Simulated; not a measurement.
Relaxations of different proposals for one formula. HfF4. Multiplicity 1 throughout.

The numbers are results of PBE0/def2-TZVP with def2 ECPs, restricted as run, not measurements.

|  | start | first stationary point | final structure | point group | ΔE (kcal/mol) |
|---|---|---|---|---|---|
| A | seesaw | minimum | same bonds, tetrahedral | Td | 0.0 |
| B | square pyramidal with the centre at the apex | first-order saddle (C4v; four-coordinate with largest angles of 166° and 166°; against the end: sorted bond angles differing by up to 57°) | same bonds, tetrahedral | Td | 0.0 |
| C | square planar | saddle of order 2 (D4h; square planar; against the end: sorted bond angles differing by up to 71°) | same bonds, tetrahedral | Td | 0.0 |
| D | tetrahedral | minimum | same bonds, tetrahedral | Td | 0.0 |
| E | trigonal monopyramidal | minimum | same bonds, tetrahedral | Td | 0.0 |

A symmetric start tends to keep its symmetry and may stop on a saddle point; such points were followed down their imaginary modes. ΔE is the electronic energy of the final structure above the lowest one found. Bonds are judged by distance (1.2 times the sum of covalent radii, 1.32 for bridging hydrogen, 1.5 where pieces are held stiffly; atoms across a flat four-ring of two O, N, S or halogen bridges, and doubly bridged s-block atoms, are not joined). An optimiser finds the nearest stationary point, so a lower structure may exist.
Spin–orbit coupling is left out, which matters for heavy atoms.
